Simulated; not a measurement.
`CC(F)CBr` + `[CH3][InH2]` → `[CH3][InH][CH2]Br` + `CCF`  (formal exchange of groups at a C–C bond)

Program: an electronic-structure code. Geometries: PBE0-D4/def2-TZVP. ΔE: electronic, gas phase. CCSD(T)/CBS adds triple-zeta CCSD(T) − MP2 to the extrapolated MP2 energy (def2 sets, frozen cores). DFT in def2-TZVPP. B3LYP here is the variant with VWN-RPA as its local correlation; programs differ in this. Elements past krypton have def2 core potentials. For Br, In outer-core shells are correlated without core-valence functions, which leaves a few kJ/mol of doubt a bond. Scalar relativity is left out up to krypton. One conformer a species, not always the lowest. Close contacts that the SMILES don't draw, and that count in the energies: Br···In 3.07 Å in `[CH3][InH][CH2]Br`.

| level | ΔE (kcal/mol) |
| --- | --- |
| B3LYP-D4 | -2.9 |
| B2PLYP | -3.7 |
| PBE | -3.4 |
| PBE0 | -2.5 |
| CCSD/def2-TZVPP | -3.0 |
| CCSD(T)/def2-TZVPP | -3.4 |
| SCS-MP2/def2-QZVPP | -4.8 |
| MP2/CBS(def2) | -6.1 |

Question: What does CCSD(T)/CBS give? (Best estimate.)

Answer: the program gave: -5.0 kcal/mol. The listed levels differ from it by 2.1, 1.3, 1.6, 2.5, 2.0, 1.6, 0.2, -1.1 kcal/mol.

Largest T1 diagnostic among the species: 0.013.

In def2-TZVPP, CCSD(T) changes the Hartree–Fock value by −2.2 kcal/mol (the triples alone add −0.5 kcal/mol) and MP2 changes it by −3.3 kcal/mol. From PBE to PBE0 (25 % exact exchange), in def2-TZVPP and without D4, ΔE moves by +0.8 kcal/mol.

CCSD(T)/CBS has its own doubt, a few kJ/mol and more with outer-core shells, so smaller differences from it don't rank the levels.

Wall times of runs on species here (7 to 11 atoms): PBE0-D4/def2-TZVPP single point (4 runs), 1.3 to 3.6 s each; MP2/def2-QZVPP single point (4 runs), 10 to 23 s each; PBE0-D4/def2-TZVP relaxation (4 runs), 9.5 to 70 s each; PBE0-D4/def2-TZVP vibrational analysis (3 runs), 30 to 88 s each. They ran on 2 to 4 threads of AMD EPYC 9R45 or Arm Neoverse V2 (where recorded). Some hosts were shared with other jobs. The program was a development build.
